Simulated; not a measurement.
(Et2Ga-mu-NMe2)2 (C₁₂H₃₂Ga₂N₂). Total charge 0; singlet. Geometry r2SCAN-D4/def2-SVP, basis def2-TZVP.

```json
{"run": "A", "HOMO (eV)": "-8.70", "LUMO (eV)": "1.91"}
{"run": "B", "HOMO (eV)": "-6.49", "LUMO (eV)": "0.50"}
{"run": "C", "HOMO (eV)": "-5.28", "LUMO (eV)": "-0.30"}
{"run": "D", "HOMO (eV)": "-5.50", "LUMO (eV)": "0.09"}
{"run": "E", "HOMO (eV)": "-9.09", "LUMO (eV)": "2.59"}
{"run": "F", "HOMO (eV)": "-9.46", "LUMO (eV)": "3.14"}
```

LC-ωPBE has ω = 0.4 bohr⁻¹. Single mean-field runs in def2-TZVP are fitted with def2-universal-jkfit.

Problem. The runs used HF, LC-ωPBE, PBE, PBE0, r2SCAN, ωB97M-V. Estimate which is which.

Solution. A ωB97M-V (range-separated); B PBE0 (25 % exact exchange); C PBE (0 % exact exchange); D r2SCAN (0 % exact exchange); E LC-ωPBE (range-separated); F HF (100 % exact exchange). Exact exchange lowers occupied and raises empty levels; among semilocal functionals meta-GGAs tend to open the gap a little, and such runs are hard to tell apart. The gap grows from 4.98 eV (PBE) to 12.60 eV (HF).

Cost: 6 timed runs behind this (inputs of 48 atoms) took 9.5 to 21 s of wall time each (median 11 s), on one NVIDIA H100 GPU, with 2 threads of AMD EPYC 7R13. The hosts and some GPUs were shared with other jobs. The program was a development build.
